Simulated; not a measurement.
Acetonitrile + `[AlH3]` → `CC#[N+][AlH3-]` at 298.15 K and 1 bar (adduct formation).

Computed with an electronic-structure code on PBE0-D4/def2-TZVP structures; ΔE is electronic, products minus reactants. CCSD(T)/CBS adds triple-zeta CCSD(T) − MP2 to the extrapolated MP2 energy (def2 sets, frozen cores). This one scheme is used for every species.

```
         species  CCSD(T)/CBS energy (Eh)  H − E (kJ/mol)  S (J/(mol·K))
          `CC#N`               -132.59492           131.1          242.3
        `[AlH3]`               -243.78045            58.9          207.5
`CC#[N+][AlH3-]`               -376.41052           197.0          336.7
```

H − E and S are ideal-gas, rigid-rotor, harmonic terms from PBE0-D4/def2-TZVP. 1 Eh = 2625.50 kJ/mol, R = 8.31446 J/(mol·K).

Question: By hand: ΔE, ΔH, ΔS and ΔG.

Answer: ΔE = (-376.41052) − (-132.59492) − (-243.78045) = -0.03515 Eh = -92.3 kJ/mol. Δ(H − E) = 197.0 − 131.1 − 58.9 = 7.0, so ΔH = -85.3 kJ/mol. ΔS = 336.7 − 242.3 − 207.5 = -113.1 J/(mol·K). ΔG = -85.3 − 298.15 × (-113.1)/1000 = -51.6 kJ/mol.

Question: By hand: the equilibrium constant, and the temperature at which ΔG would vanish if ΔH and ΔS stayed fixed.

Answer: log₁₀ K = −ΔG/(RT ln 10) = 9.0. ΔG = 0 at ΔH/ΔS = 754 K.

The number of gas molecules changes by -1, which sets the sign of ΔS. A doubt of 5 kJ/mol in ΔE shifts log₁₀ K by 0.9 here. Modes under 60 cm⁻¹, often nearly free rotors, make the harmonic entropy too high. These are equilibria of isolated gas molecules and say nothing of rates. Largest T1 diagnostic: 0.012 (customary marks: 0.02 for closed shells, 0.045 for open ones).

Wall times of runs on species here (4 to 10 atoms): PBE0-D4/def2-TZVP relaxation (3 runs), 1.1 to 15 s each; PBE0-D4/def2-TZVP vibrational analysis (3 runs), 6 s to 1.7 min each. They ran on 2 to 4 threads of AMD EPYC 7R13 or Intel Xeon Platinum 8488C (where recorded). Some hosts were shared with other jobs. The program was a development build.
